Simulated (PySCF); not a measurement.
PySCF input for cis-(1R,2R)-1-chloro-2-ethynylcyclopropane (C5H5Cl), SMILES C#C[C@H]1C[C@H]1Cl, PBE/def2-TZVP. Geometry: PBE0-D3(BJ)/def2-SVP.

```python
import numpy as np
from pyscf import gto, scf, dft, lo
from pyscf.data import radii
from pyscf.prop.polarizability import rks as pol

mol = gto.M(
    atom='''
    C     2.46008855   -0.54942649    0.72158828
    C     1.42966395   -0.75980625    0.12107708
    C     0.21735196   -1.01604739   -0.60441072
    C    -1.09009761   -1.23587966    0.13108988
    C    -0.89436784    0.00791013   -0.65890893
    Cl   -0.71862980    1.54583898    0.15619363
    H     3.37150352   -0.35769834    1.25648836
    H     0.35776703   -1.58426169   -1.53098283
    H    -1.77870452   -1.99437915   -0.24977220
    H    -1.05275909   -1.13942554    1.21845811
    H    -1.41693462    0.11600009   -1.61209667
    ''',
    basis='def2-TZVP',
    charge=0,
    spin=0,
    max_memory=1600,
    verbose=4,
)
mf = dft.RKS(mol, xc='pbe').density_fit(auxbasis='def2-universal-jkfit')
mf.grids.level = 3
mf.conv_tol = 1e-10
mf.max_cycle = 100
mf.kernel()
mf.analyze()

# [left out here: the lines that compute and print the populations, bond orders and multipoles]
```

Log of the run:

```
PySCF version 2.14.0

[INPUT] verbose = 4
[INPUT] num. atoms = 11
[INPUT] num. electrons = 52
[INPUT] charge = 0
[INPUT] spin (= nelec alpha-beta = 2S) = 0
[INPUT] symmetry False subgroup None
[INPUT] Mole.unit = angstrom
[INPUT] Symbol           X                Y                Z      unit          X                Y                Z       unit  Magmom
[INPUT]  1 C      2.460088550000  -0.549426490000   0.721588280000 AA    4.648893601678  -1.038265591681   1.363604223896 Bohr   0.0
[INPUT]  2 C      1.429663950000  -0.759806250000   0.121077080000 AA    2.701673315664  -1.435825720233   0.228802521162 Bohr   0.0
[INPUT]  3 C      0.217351960000  -1.016047390000  -0.604410720000 AA    0.410735677037  -1.920051296679  -1.142170727551 Bohr   0.0
[INPUT]  4 C     -1.090097610000  -1.235879660000   0.131089880000 AA   -2.059985931943  -2.335474080321   0.247723970902 Bohr   0.0
[INPUT]  5 C     -0.894367840000   0.007910130000  -0.658908930000 AA   -1.690110272219   0.014947979310  -1.245157418730 Bohr   0.0
[INPUT]  6 Cl    -0.718629800000   1.545838980000   0.156193630000 AA   -1.358013506951   2.921212304877   0.295163183102 Bohr   0.0
[INPUT]  7 H      3.371503520000  -0.357698340000   1.256488360000 AA    6.371218280807  -0.675951897812   2.374418879104 Bohr   0.0
[INPUT]  8 H      0.357767030000  -1.584261690000  -1.530982830000 AA    0.676081703099  -2.993820703741  -2.893138250112 Bohr   0.0
[INPUT]  9 H     -1.778704520000  -1.994379150000  -0.249772200000 AA   -3.361264399326  -3.768830382043  -0.472001051530 Bohr   0.0
[INPUT] 10 H     -1.052759090000  -1.139425540000   1.218458110000 AA   -1.989426355246  -2.153202209935   2.302552122155 Bohr   0.0
[INPUT] 11 H     -1.416934620000   0.116000090000  -1.612096670000 AA   -2.677618368215   0.219208400525  -3.046421192623 Bohr   0.0

nuclear repulsion = 252.36492660729
number of shells = 88
number of NR pGTOs = 333
number of NR cGTOs = 222
basis = def2-TZVP
ecp = {}


[settings echo left out]
[...]
MO #198 energy= 4.09371150421987   occ= 0
MO #199 energy= 4.12789443548322   occ= 0
MO #200 energy= 4.15378115245293   occ= 0
MO #201 energy= 4.26572188179109   occ= 0
MO #202 energy= 4.35489855429962   occ= 0
MO #203 energy= 4.40380608037281   occ= 0
MO #204 energy= 4.50028918543622   occ= 0
MO #205 energy= 4.55490352367629   occ= 0
MO #206 energy= 4.63693323495834   occ= 0
MO #207 energy= 4.65850477825405   occ= 0
MO #208 energy= 4.81514381650268   occ= 0
MO #209 energy= 4.85302057288361   occ= 0
MO #210 energy= 4.92902611887091   occ= 0
MO #211 energy= 4.97571123830062   occ= 0
MO #212 energy= 5.03393063967453   occ= 0
MO #213 energy= 5.44465502850695   occ= 0
MO #214 energy= 10.5685559836069   occ= 0
MO #215 energy= 10.6077579598461   occ= 0
MO #216 energy= 11.1197676584855   occ= 0
MO #217 energy= 21.974996959223    occ= 0
MO #218 energy= 22.1017144778693   occ= 0
MO #219 energy= 22.2532116363354   occ= 0
MO #220 energy= 22.4117094831737   occ= 0
MO #221 energy= 23.2921037375005   occ= 0
MO #222 energy= 25.3147452055183   occ= 0
 ** Mulliken pop on meta-lowdin orthogonal AOs  **
 ** Mulliken pop  **
pop of  0 C 1s            1.99985
pop of  0 C 2s            1.00881
pop of  0 C 3s            0.00595
pop of  0 C 4s            0.00062
pop of  0 C 5s            0.00015
pop of  0 C 2px           1.10359
pop of  0 C 2py           1.02847
pop of  0 C 2pz           1.05067
pop of  0 C 3px           0.00419
pop of  0 C 3py           0.00146
pop of  0 C 3pz           0.00212
pop of  0 C 4px           0.00157
pop of  0 C 4py           0.00076
pop of  0 C 4pz           0.00098
pop of  0 C 3dxy          0.00032
pop of  0 C 3dyz          0.00012
pop of  0 C 3dz^2         0.00014
pop of  0 C 3dxz          0.00170
pop of  0 C 3dx2-y2       0.00119
pop of  0 C 4dxy          0.00023
pop of  0 C 4dyz          0.00008
pop of  0 C 4dz^2         0.00018
pop of  0 C 4dxz          0.00012
pop of  0 C 4dx2-y2       0.00011
pop of  0 C 4f-3          0.00043
pop of  0 C 4f-2          0.00040
pop of  0 C 4f-1          0.00002
pop of  0 C 4f+0          0.00062
pop of  0 C 4f+1          0.00032
pop of  0 C 4f+2          0.00146
pop of  0 C 4f+3          0.00067
pop of  1 C 1s            1.99984
pop of  1 C 2s            0.94629
pop of  1 C 3s            0.00601
pop of  1 C 4s            0.00061
pop of  1 C 5s            0.00019
pop of  1 C 2px           1.05122
pop of  1 C 2py           0.99672
pop of  1 C 2pz           1.01226
pop of  1 C 3px           0.00404
pop of  1 C 3py           0.00179
pop of  1 C 3pz           0.00274
pop of  1 C 4px           0.00102
pop of  1 C 4py           0.00045
pop of  1 C 4pz           0.00063
pop of  1 C 3dxy          0.00058
pop of  1 C 3dyz          0.00026
pop of  1 C 3dz^2         0.00028
pop of  1 C 3dxz          0.00165
pop of  1 C 3dx2-y2       0.00119
pop of  1 C 4dxy          0.00027
pop of  1 C 4dyz          0.00012
pop of  1 C 4dz^2         0.00029
pop of  1 C 4dxz          0.00017
pop of  1 C 4dx2-y2       0.00018
pop of  1 C 4f-3          0.00044
pop of  1 C 4f-2          0.00043
pop of  1 C 4f-1          0.00003
pop of  1 C 4f+0          0.00054
pop of  1 C 4f+1          0.00040
pop of  1 C 4f+2          0.00128
pop of  1 C 4f+3          0.00065
pop of  2 C 1s            1.99985
pop of  2 C 2s            0.94216
pop of  2 C 3s            0.00301
pop of  2 C 4s            0.00123
pop of  2 C 5s            0.00014
pop of  2 C 2px           0.93456
pop of  2 C 2py           1.10592
pop of  2 C 2pz           1.10024
pop of  2 C 3px           0.00440
pop of  2 C 3py           0.00224
pop of  2 C 3pz           0.00269
pop of  2 C 4px           0.00111
pop of  2 C 4py           0.00031
pop of  2 C 4pz           0.00073
pop of  2 C 3dxy          0.00139
pop of  2 C 3dyz          0.00104
pop of  2 C 3dz^2         0.00096
pop of  2 C 3dxz          0.00164
pop of  2 C 3dx2-y2       0.00151
pop of  2 C 4dxy          0.00019
pop of  2 C 4dyz          0.00022
pop of  2 C 4dz^2         0.00019
pop of  2 C 4dxz          0.00027
pop of  2 C 4dx2-y2       0.00026
pop of  2 C 4f-3          0.00035
pop of  2 C 4f-2          0.00022
pop of  2 C 4f-1          0.00052
pop of  2 C 4f+0          0.00026
pop of  2 C 4f+1          0.00026
pop of  2 C 4f+2          0.00064
pop of  2 C 4f+3          0.00034
pop of  3 C 1s            1.99985
pop of  3 C 2s            1.00429
pop of  3 C 3s            0.00265
pop of  3 C 4s            0.00108
pop of  3 C 5s            0.00009
pop of  3 C 2px           1.04451
pop of  3 C 2py           1.06863
pop of  3 C 2pz           1.08671
pop of  3 C 3px           0.00302
pop of  3 C 3py           0.00322
pop of  3 C 3pz           0.00385
pop of  3 C 4px           0.00032
pop of  3 C 4py           0.00043
pop of  3 C 4pz           0.00030
pop of  3 C 3dxy          0.00150
pop of  3 C 3dyz          0.00221
pop of  3 C 3dz^2         0.00068
pop of  3 C 3dxz          0.00191
pop of  3 C 3dx2-y2       0.00073
pop of  3 C 4dxy          0.00022
pop of  3 C 4dyz          0.00019
pop of  3 C 4dz^2         0.00046
pop of  3 C 4dxz          0.00017
pop of  3 C 4dx2-y2       0.00019
pop of  3 C 4f-3          0.00025
pop of  3 C 4f-2          0.00044
pop of  3 C 4f-1          0.00012
pop of  3 C 4f+0          0.00116
pop of  3 C 4f+1          0.00009
pop of  3 C 4f+2          0.00002
pop of  3 C 4f+3          0.00034
pop of  4 C 1s            1.99986
pop of  4 C 2s            0.99775
pop of  4 C 3s            0.00363
pop of  4 C 4s            0.00115
pop of  4 C 5s            0.00009
pop of  4 C 2px           1.11072
pop of  4 C 2py           0.86225
pop of  4 C 2pz           1.07943
pop of  4 C 3px           0.00235
pop of  4 C 3py           0.00525
pop of  4 C 3pz           0.00302
pop of  4 C 4px           0.00029
pop of  4 C 4py           0.00057
pop of  4 C 4pz           0.00057
pop of  4 C 3dxy          0.00251
pop of  4 C 3dyz          0.00306
pop of  4 C 3dz^2         0.00170
pop of  4 C 3dxz          0.00142
pop of  4 C 3dx2-y2       0.00213
pop of  4 C 4dxy          0.00020
pop of  4 C 4dyz          0.00024
pop of  4 C 4dz^2         0.00021
pop of  4 C 4dxz          0.00021
pop of  4 C 4dx2-y2       0.00025
pop of  4 C 4f-3          0.00050
pop of  4 C 4f-2          0.00022
pop of  4 C 4f-1          0.00015
pop of  4 C 4f+0          0.00044
pop of  4 C 4f+1          0.00059
pop of  4 C 4f+2          0.00090
pop of  4 C 4f+3          0.00040
pop of  5 Cl 1s           1.99999
pop of  5 Cl 2s           1.99963
pop of  5 Cl 3s           1.86972
pop of  5 Cl 4s           0.00300
pop of  5 Cl 5s           0.00022
pop of  5 Cl 2px          1.99990
pop of  5 Cl 2py          1.99986
pop of  5 Cl 2pz          1.99989
pop of  5 Cl 3px          1.95438
pop of  5 Cl 3py          1.40475
pop of  5 Cl 3pz          1.80860
pop of  5 Cl 4px          0.00223
pop of  5 Cl 4py          0.00371
pop of  5 Cl 4pz          0.00288
pop of  5 Cl 5px          0.00013
pop of  5 Cl 5py          0.00035
pop of  5 Cl 5pz          0.00017
pop of  5 Cl 6px          0.00014
pop of  5 Cl 6py          0.00006
pop of  5 Cl 6pz          0.00013
pop of  5 Cl 3dxy         0.00313
pop of  5 Cl 3dyz         0.00535
pop of  5 Cl 3dz^2        0.00193
pop of  5 Cl 3dxz         0.00107
pop of  5 Cl 3dx2-y2      0.00477
pop of  5 Cl 4dxy         0.00015
pop of  5 Cl 4dyz         0.00016
pop of  5 Cl 4dz^2        0.00017
pop of  5 Cl 4dxz         0.00006
pop of  5 Cl 4dx2-y2      0.00011
pop of  5 Cl 4f-3         0.00021
pop of  5 Cl 4f-2         0.00011
pop of  5 Cl 4f-1         0.00017
pop of  5 Cl 4f+0         0.00011
pop of  5 Cl 4f+1         0.00001
pop of  5 Cl 4f+2         0.00028
pop of  5 Cl 4f+3         0.00015
pop of  6 H 1s            0.81497
pop of  6 H 2s            0.00652
pop of  6 H 3s            0.00397
pop of  6 H 2px           0.00080
pop of  6 H 2py           0.00022
pop of  6 H 2pz           0.00040
pop of  7 H 1s            0.84573
pop of  7 H 2s            0.00486
pop of  7 H 3s            0.00291
pop of  7 H 2px           0.00033
pop of  7 H 2py           0.00029
pop of  7 H 2pz           0.00046
pop of  8 H 1s            0.85752
pop of  8 H 2s            0.00463
pop of  8 H 3s            0.00270
pop of  8 H 2px           0.00036
pop of  8 H 2py           0.00040
pop of  8 H 2pz           0.00020
pop of  9 H 1s            0.84596
pop of  9 H 2s            0.00493
pop of  9 H 3s            0.00299
pop of  9 H 2px           0.00016
pop of  9 H 2py           0.00015
pop of  9 H 2pz           0.00063
pop of  10 H 1s           0.85037
pop of  10 H 2s           0.00511
pop of  10 H 3s           0.00310
pop of  10 H 2px          0.00029
pop of  10 H 2py          0.00040
pop of  10 H 2pz          0.00050
 [note: PySCF takes these on meta-Lowdin orbitals]
 ** Mulliken atomic charges  **
charge of    0C =     -0.21730
charge of    1C =     -0.03258
charge of    2C =     -0.10886
charge of    3C =     -0.22965
charge of    4C =     -0.08203
charge of    5Cl =     -0.06768
charge of    6H =      0.17311
charge of    7H =      0.14541
charge of    8H =      0.13418
charge of    9H =      0.14518
charge of   10H =      0.14023
Dipole moment(X, Y, Z, Debye): -0.74893, -1.50305, -0.77408
Mulliken charges [-0.1549  0.0135 -0.2098 -0.2033 -0.0076 -0.1089  0.1586  0.1231  0.1219
  0.136   0.1314] spin [0. 0. 0. 0. 0. 0. 0. 0. 0. 0. 0.]
lowdin charges [-0.0956 -0.1053 -0.2139 -0.1952 -0.4747  0.3611  0.1286  0.1691  0.1387
  0.1476  0.1396] spin [0. 0. 0. 0. 0. 0. 0. 0. 0. 0. 0.]
meta_lowdin charges [-0.2173 -0.0326 -0.1089 -0.2296 -0.082  -0.0677  0.1731  0.1454  0.1342
  0.1452  0.1402] spin [0. 0. 0. 0. 0. 0. 0. 0. 0. 0. 0.]
IAO charges [-0.2432 -0.0264 -0.1513 -0.2871 -0.1325 -0.0474  0.2015  0.1763  0.1638
  0.1754  0.1709] spin [0. 0. 0. 0. 0. 0. 0. 0. 0. 0. 0.]
bond order C1-C2: Mayer 2.614, Wiberg (Lowdin) 2.915
bond order C1-C3: Mayer -0.032, Wiberg (Lowdin) 0.286
bond order C2-C3: Mayer 1.275, Wiberg (Lowdin) 1.298
bond order C2-C4: Mayer 0.018, Wiberg (Lowdin) 0.153
bond order C3-C4: Mayer 0.893, Wiberg (Lowdin) 1.177
bond order C2-C5: Mayer -0.006, Wiberg (Lowdin) 0.150
bond order C3-C5: Mayer 0.933, Wiberg (Lowdin) 1.164
bond order C4-C5: Mayer 0.998, Wiberg (Lowdin) 1.284
bond order C3-Cl6: Mayer -0.016, Wiberg (Lowdin) 0.118
bond order C4-Cl6: Mayer 0.030, Wiberg (Lowdin) 0.129
bond order C5-Cl6: Mayer 1.127, Wiberg (Lowdin) 1.674
bond order C1-H7: Mayer 1.002, Wiberg (Lowdin) 0.917
bond order C2-H7: Mayer -0.026, Wiberg (Lowdin) 0.126
bond order C3-H8: Mayer 0.949, Wiberg (Lowdin) 0.784
bond order C4-H9: Mayer 0.931, Wiberg (Lowdin) 0.861
bond order C4-H10: Mayer 0.951, Wiberg (Lowdin) 0.854
bond order C5-H11: Mayer 0.946, Wiberg (Lowdin) 0.845
dipole / D [-0.7489 -1.5031 -0.7741] traceless quadrupole (Buckingham) / D A [[ 1.9606  4.2771  4.7379]
 [ 4.2771 -3.8385  2.2591]
 [ 4.7379  2.2591  1.8779]]
ESP charges [-0.4357  0.0205  0.0169 -0.3667 -0.1405 -0.0774  0.2998  0.1322  0.1682
  0.2101  0.1727]
Isotropic polarizability 67.8450668245
Polarizability anisotropy 22.2903629486
 [note: both in bohr^3. PySCF takes this anisotropy from the diagonal elements only, so it depends on the axes; the off-diagonal elements (xy 0.20, xz 11.18, yz 3.87) make the true, rotation-invariant anisotropy larger]
```

The run converged.

Cost: around 90 core-seconds (rough).
